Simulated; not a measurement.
The numbers below are computed, except where a source is named.
I3+, configuration [Kr] 4d10 5s2 5p1 6p1 (not the ground configuration). Level of theory: scalar-relativistic Kohn-Sham, HCTH/407, spin-unpolarised, spherical densities, finite nucleus; Fermi nuclear charge, rms radius 4.75 fm (a radial shooting solver on a logarithmic mesh with Libxc functionals).

Unscreened Slater integrals over Kohn-Sham orbitals (eV).

integral     value
F0(6p,6p)   5.5633
F2(6p,6p)   3.0423
F0(6p,5p)   6.8522
F2(6p,5p)   2.1424
G0(6p,5p)  0.43997
G2(6p,5p)  0.62290
F0(6p,5s)   6.9921
G1(6p,5s)  0.74036
F0(6p,4d)   7.4546
F2(6p,4d)   1.0755
G1(6p,4d)  0.27337
G3(6p,4d)  0.27749
F0(5p,5p)   11.956
F2(5p,5p)   6.5097
F0(5p,5s)   12.712
G1(5p,5s)   8.5487
F0(5p,4d)   14.806
F2(5p,4d)   4.3934
G1(5p,4d)   1.3905
G3(5p,4d)   1.3138
F0(5s,5s)   13.691
F0(5s,4d)   16.602
G2(5s,4d)   2.1144
F0(4d,4d)   27.028
F2(4d,4d)   13.722
F4(4d,4d)   9.1193

Derived for the open shells (J is the average intra-shell exchange parameter used in DFT+U). 5p: J = F2/5 = 1.302 eV. 6p: J = F2/5 = 0.6085 eV.

The run behind this took 0.21 s of wall time on one thread (processor not recorded).
